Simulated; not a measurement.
`O/[C]([GaH2])=N/[SiH3]` + H₂Se → `[GaH2][SeH]` + `O/C=N/[SiH3]`  (ligand exchange at a Ga–C bond)

Program: an electronic-structure code. Geometries: PBE0-D4/def2-TZVP. ΔE: electronic, gas phase. CCSD(T)/CBS is the MP2 limit (def2-TZVPP, def2-QZVPP) plus CCSD(T) − MP2 in def2-TZVPP, frozen cores. Double bonds are as drawn, so ΔE can hold a change between cis and trans. DFT in def2-TZVPP. B3LYP here is the variant with VWN-RPA as its local correlation; programs differ in this. For Ga, Se outer-core shells are correlated without core-valence functions, which leaves a few kJ/mol of doubt a bond. Scalar relativity is left out up to krypton. Each species was taken in one conformer, which may not be the lowest.

`O/[C]([GaH2])=N/[SiH3]`:

Z-matrix (Å, degrees):
```
Si
N 1 1.714
H 1 1.482 2 113.7
H 1 1.482 2 113.7 3 127.5
H 1 1.541 2 106.7 3 -116.3
C 2 1.277 1 113.9 3 116.3
Ga 6 2.024 2 122.3 1 0.0
O 6 1.337 2 120.0 1 -180.0
H 7 1.564 6 118.0 2 -94.7
H 7 1.564 6 118.0 2 94.6
H 8 0.973 6 107.1 2 -0.0
```

H₂Se:

Cartesian coordinates in Å:
```
Se 0.528 0.422 0.108
H -0.873 0.611 -0.282
H 0.345 -1.032 0.174
```

`[GaH2][SeH]`:

```xyz
5

Ga   -0.706    0.128   -0.102
Se    1.578    0.371   -0.439
H    -1.193   -0.903    0.962
H    -1.607    1.040   -0.991
H     1.928   -0.637    0.570
```

`O/C=N/[SiH3]`:

```xyz
9

O    -0.659    2.181   -0.884
C    -0.399    0.885   -0.699
N     0.080    0.422    0.365
Si    0.431   -1.245    0.648
H    -0.407    2.634   -0.065
H    -0.666    0.321   -1.600
H     0.097   -2.097   -0.534
H     1.877   -1.389    0.952
H    -0.355   -1.712    1.817
```

| level | ΔE (kJ/mol) | difference from CCSD(T)/CBS |
| --- | --- | --- |
| PBE-D4 | -111.7 | 1.9 |
| r2SCAN-D4 | -116.8 | -3.2 |
| ωB97X-V | -115.3 | -1.7 |
| B3LYP | -127.6 | -14.0 |
| HF/def2-TZVPP | -145.4 | -31.8 |
| CCSD/def2-TZVPP | -116.6 | -3.0 |
| HF/def2-QZVPP | -144.7 | -31.1 |
| MP2/def2-QZVPP | -117.0 | -3.4 |
| SCS-MP2/def2-QZVPP | -119.2 | -5.6 |
| MP2/CBS(def2) | -117.9 | -4.3 |
| CCSD(T)/CBS | -113.6 | 0 |

Largest T1 diagnostic among the species: 0.015.

The D4 term adds +9.6 kJ/mol with B3LYP and +5.2 kJ/mol with PBE0; it sums over pairs of atoms, weighted by their polarisabilities, and B3LYP, whose exchange is more repulsive, gets the larger term. From PBE to PBE0 (25 % exact exchange), in def2-TZVPP and without D4, ΔE moves by −4.4 kJ/mol. In def2-TZVPP, CCSD(T) changes the Hartree–Fock value by +33.3 kJ/mol (the triples alone add +4.5 kJ/mol) and MP2 changes it by +29.0 kJ/mol.

CCSD(T)/CBS has its own doubt, a few kJ/mol and more with outer-core shells, so smaller differences from it don't rank the levels.

Wall times of runs on species here (3 to 11 atoms): PBE-D4/def2-TZVPP single point (4 runs), 0.8 to 2.9 s each; r2SCAN-D4/def2-TZVPP single point (4 runs), 1.3 to 6 s each; wB97X-V/def2-TZVPP single point (4 runs), 1.3 to 9.5 s each; MP2/def2-QZVPP single point (3 runs), 11 to 28 s each; PBE0-D4/def2-TZVP relaxation (4 runs), 3.7 to 60 s each; CCSD(T)/def2-TZVPP single point (4 runs), 1.4 s to 4.5 min each. They ran on 2 to 4 threads of various AMD EPYC and Arm Neoverse processors (where recorded). Some hosts were shared, and the program was a development build.
